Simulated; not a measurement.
Fm3+, 97 electrons, occupied as [Rn] 5f10 6d1 (not the ground configuration).

Calculated with a radial shooting solver on a logarithmic mesh with Libxc functionals: scalar-relativistic Kohn-Sham, BLYP, spin-polarised, spherical densities, finite nucleus; open shells are filled with parallel spins first (spin-orbit coupling, left out, can overturn this in heavy ions); Fermi nuclear charge, rms radius 5.89 fm (estimated from 0.836 A^(1/3) + 0.57 fm).

Energy parts (eV):
part                       energy
total                  -944018.77
kinetic                1153440.93
electron-nucleus      -2426223.28
Hartree                 343742.69
exchange-correlation    -14979.11

Orbitals (lengths in bohr, moments of r in powers of bohr; r(90%) holds 90 % of the orbital's charge):
| orbital | occ. | eigenvalue (eV) | <1/r> | <r> | r(90%) |
|---|---|---|---|---|---|
| 1s up | 1 | -142606.8 | 143.7 | 0.01200 | 0.0224 |
| 1s down | 1 | -142606.8 | 143.7 | 0.01200 | 0.0224 |
| 2s up | 1 | -27587.37 | 33.95 | 0.05032 | 0.0790 |
| 2s down | 1 | -27587.33 | 33.95 | 0.05032 | 0.0790 |
| 2p up | 3 | -22185.49 | 26.91 | 0.04811 | 0.0789 |
| 2p down | 3 | -22185.45 | 26.91 | 0.04811 | 0.0789 |
| 3s up | 1 | -7173.387 | 12.40 | 0.1301 | 0.191 |
| 3s down | 1 | -7172.764 | 12.40 | 0.1301 | 0.191 |
| 3p up | 3 | -5701.956 | 10.45 | 0.1364 | 0.204 |
| 3p down | 3 | -5701.291 | 10.46 | 0.1364 | 0.204 |
| 3d up | 5 | -4584.774 | 9.593 | 0.1247 | 0.193 |
| 3d down | 5 | -4584.237 | 9.594 | 0.1246 | 0.193 |
| 4s up | 1 | -1939.043 | 5.437 | 0.2794 | 0.399 |
| 4s down | 1 | -1938.632 | 5.436 | 0.2794 | 0.399 |
| 4p up | 3 | -1459.990 | 4.666 | 0.3047 | 0.439 |
| 4p down | 3 | -1459.649 | 4.666 | 0.3047 | 0.439 |
| 4d up | 5 | -1034.462 | 4.208 | 0.3149 | 0.464 |
| 4d down | 5 | -1034.076 | 4.208 | 0.3149 | 0.464 |
| 4f up | 7 | -604.2146 | 3.870 | 0.3047 | 0.467 |
| 4f down | 7 | -603.6089 | 3.870 | 0.3046 | 0.467 |
| 5s up | 1 | -473.9639 | 2.517 | 0.5667 | 0.798 |
| 5s down | 1 | -472.0766 | 2.522 | 0.5659 | 0.797 |
| 5p up | 3 | -320.2249 | 2.138 | 0.6426 | 0.912 |
| 5p down | 3 | -317.8610 | 2.143 | 0.6417 | 0.911 |
| 5d up | 5 | -174.2404 | 1.801 | 0.7400 | 1.07 |
| 5d down | 5 | -171.5661 | 1.804 | 0.7393 | 1.07 |
| 5f up | 7 | -40.6236 | 1.281 | 1.028 | 1.61 |
| 5f down | 3 | -37.9869 | 1.274 | 1.037 | 1.63 |
| 6s up | 1 | -94.1288 | 1.088 | 1.224 | 1.73 |
| 6s down | 1 | -91.7856 | 1.082 | 1.229 | 1.74 |
| 6p up | 3 | -56.7687 | 0.8515 | 1.520 | 2.18 |
| 6p down | 3 | -54.8841 | 0.8442 | 1.532 | 2.20 |
| 6d up | 1 | -25.7279 | 0.5665 | 2.223 | 3.29 |
| 6d down | 0 | -24.5594 | 0.5529 | 2.276 | 3.39 |

The highest occupied level is 6d up at -25.728 eV. The density falls to 0.001 e/bohr^3 at r = 3.55 bohr. Summed over all electrons, <r^2> = 50.92 bohr^2, which gives a Langevin (diamagnetic) susceptibility term of -40.3 x 10^-6 cm^3/mol. Spin moment in Bohr magnetons: 5.

The run behind this needed 0.29 s of wall time on one thread (processor not recorded).
